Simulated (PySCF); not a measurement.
A series of substituents X on one scaffold: allenyl-X. Gas-phase values, no solvent. One relaxed conformer stands for each flexible species; it need not be the lowest. Strings in code marks are SMILES.

Excitations are Tamm–Dancoff values on a coarser integration grid. The basis has no diffuse functions, so Rydberg states are missing or too high.

A: X = hydroxymethyl (`C=C=CCO`)
B: X = iodo (`C=C=CI`)
C: X = amino (`C=C=CN`)
D: X = germyl
E: X = hydroxy
F: X = ethynyl

Put the candidates in order of HOMO–LUMO gap, lowest first, for PBE-D3(BJ)/def2-TZVP // PBE0-D3(BJ)/def2-TZVP in PySCF.

B (3.55 eV), C (3.98 eV), E (4.08 eV), F (4.30 eV), A (5.27 eV), D (5.32 eV)
